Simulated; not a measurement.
Reactions of `CC1BB1`.

Computed with an electronic-structure code on PBE0-D4/def2-TZVP structures; ΔE is electronic, products minus reactants. CCSD(T)/CBS adds triple-zeta CCSD(T) − MP2 to the extrapolated MP2 energy (def2 sets, frozen cores). This one scheme is used for every species, atoms too. Open shells (•) are unrestricted, without spin–orbit coupling. Spin–orbit coupling would lower the free atoms: a little for B, C. Elements past krypton have def2 core potentials. Bonds to Br, Ga, W are less sure, by a few kJ/mol each and by 10 to 20 or more in all where they break to atoms, as the def2 sets lack core-valence functions. Scalar relativity is left out up to krypton. Each species was taken in one conformer, which may not be the lowest. Close contacts that the SMILES don't draw, and that count in the energies: H···B 1.47 Å in `CC1BB1`; H···B 1.41 Å in `BrC1BB1`; H···B 1.43 Å in `B1BC1`.

Q: Order these by ΔE at CCSD(T)/CBS, lowest first. (Best estimate.)
A. `CC1BB1` → 2 B• + 2 C• + 6 H•
B. `CC1BB1` + H₂ → `B1BC1` + CH₄
C. `CC1BB1` + `[O]=[W](=[O])([OH])[F]` → `C[O][W](=[O])(=[O])[F]` + `B1BC1`
D. `CC1BB1` → `BBC=C`
E. `CC1BB1` → `B/C=C/B`
F. `CC1BB1` + HBr → `BrC1BB1` + CH₄
G. `CC1BB1` → `B1BC1` + `[CH2]` (triplet)
H. `CC1BB1` + `[OH][Ga]([OH])[OH]` → `C[O][Ga]([OH])[OH]` + `B1BC1`

A: B (-97.8 kJ/mol), E (-73.5 kJ/mol), D (-52.5 kJ/mol), F (-15.6 kJ/mol), C (+13.4 kJ/mol), H (+33.2 kJ/mol), G (+405.4 kJ/mol), A (+3720.8 kJ/mol).

Largest T1 diagnostic: 0.023, for `[O]=[W](=[O])([OH])[F]`.

Wall times of runs on species here (2 to 10 atoms): PBE0-D4/def2-TZVP relaxation (13 runs), 0.15 s to 1.9 min each on 2 to 4 threads, plus one NVIDIA H100 GPU for one of the runs; PBE0-D4/def2-TZVP vibrational analysis (12 runs), 0.15 s to 2.2 min each on 2 to 4 threads. They ran on various AMD EPYC and Arm Neoverse processors (where recorded). Some hosts and some GPUs were shared with other jobs. The program was a development build.
